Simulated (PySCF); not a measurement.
A side-by-side comparison of computed properties.

First species: Zr(vinyl)4, C8H12Zr (singlet state).
SMILES: `C=[CH][Zr]([CH]=C)([CH]=C)[CH]=C`

Second species: Co(CHO)(CO)4, C₅HCoO₅ (singlet state).
SMILES: `O=[CH][Co](<-[C-]#[O+])(<-[C-]#[O+])(<-[C-]#[O+])<-[C-]#[O+]`

Levels: B3LYP/def2-SVPD for HOMO energy, LUMO energy, HOMO–LUMO gap and static isotropic polarisability; TDDFT B3LYP/def2-SVPD for lowest singlet excitation; TDA B3LYP/def2-SVPD for lowest triplet excitation (Tamm–Dancoff). Geometries: PBE0-D3(BJ)/def2-SVP. All species are isolated and taken at one optimised geometry (atoms past krypton carry core potentials, spin–orbit coupling is left out); the electronic structure was computed with PySCF and density fitting.

Which of the two has the higher HOMO energy, and by how much?

The first: -6.95 eV against -7.08 eV, a difference of 0.13 eV.

Which of the two has the higher static isotropic polarisability, and by how much?

The first: 143.1 au against 104.6 au, a difference of 38.5 au.

Which of the two has the higher LUMO energy, and by how much?

The first: -1.38 eV against -2.13 eV, a difference of 0.75 eV.

Which has the higher T1 energy?

The first: 4.11 eV against 3.04 eV, a difference of 1.07 eV.

Which of the two has the higher HOMO–LUMO gap, and by how much?

The first: 5.57 eV against 4.95 eV, a difference of 0.62 eV.

Which has the higher S1 energy?

The first: 4.48 eV against 3.44 eV, a difference of 1.04 eV.

On the first: In wavenumbers S1 is 36100 cm⁻¹ (1 eV = 8065.54 cm⁻¹). S1 lies 1.09 eV below the HOMO–LUMO gap. Atoms past krypton carry effective core potentials; spin–orbit coupling is left out.

On the second: No computed singlet falls in the visible range (750 to 380 nm, 1.65 to 3.26 eV); S1 lies 0.18 eV above its blue end. The 15 singlets span 3.44 to 4.93 eV, and their oscillator strengths add up to 0.09.

Of two timed runs behind this (TDDFT B3LYP/def2-SVPD; inputs of 12 to 21 atoms), the shorter took 1.8 min of wall time and the longer 4.5 min, on one thread of Arm Neoverse V1 or Intel Xeon at 2.5 GHz. The hosts were shared with other jobs, which can slow a run.
